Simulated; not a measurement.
Neutral tantalum, 73 electrons, occupied as [Xe] 4f14 5d3.5 6s1.5 (fractional occupations, a model configuration). All-electron calculation, scalar-relativistic Kohn-Sham, r2SCAN, spin-unpolarised, spherical densities, finite nucleus; meta-GGA in the generalised Kohn-Sham scheme; Fermi nuclear charge, rms radius 5.3507 fm. Program: a radial shooting solver on a logarithmic mesh with Libxc functionals.

Unscreened Slater integrals over Kohn-Sham orbitals (eV).

integral     value
F0(5d,5d)   10.853
F2(5d,5d)   5.2670
F4(5d,5d)   3.3659
F0(5d,6s)   8.3491
G2(5d,6s)   2.6687
F0(5d,4f)   14.714
F2(5d,4f)   3.0057
F4(5d,4f)   1.3711
G1(5d,4f)   1.2035
G3(5d,4f)  1.00000
G5(5d,4f)  0.76711
F0(5d,5p)   13.435
F2(5d,5p)   5.9274
G1(5d,5p)   6.7272
G3(5d,5p)   4.0927
F0(6s,6s)   7.3022
F0(6s,4f)   9.6328
G3(6s,4f)  0.25156
F0(6s,5p)   9.2058
G1(6s,5p)  0.62282
F0(4f,4f)   39.495
F2(4f,4f)   18.914
F4(4f,4f)   11.898
F6(4f,4f)   8.5688
F0(4f,5p)   23.120
F2(4f,5p)   7.4207
G2(4f,5p)   3.4328
G4(4f,5p)   2.7208
F0(5p,5p)   18.919
F2(5p,5p)   10.166

Derived for the open shells (J is the average intra-shell exchange parameter used in DFT+U). 5d: Racah B = F2/49 - 5 F4/441 = 0.06933 eV, C = 35 F4/441 = 0.2671 eV, C/B = 3.85, F4/F2 = 0.639, J = (F2 + F4)/14 = 0.6166 eV.

The run behind this took 0.2 s of wall time on one thread of Arm Neoverse N1. The host was shared with other jobs, which can slow a run.
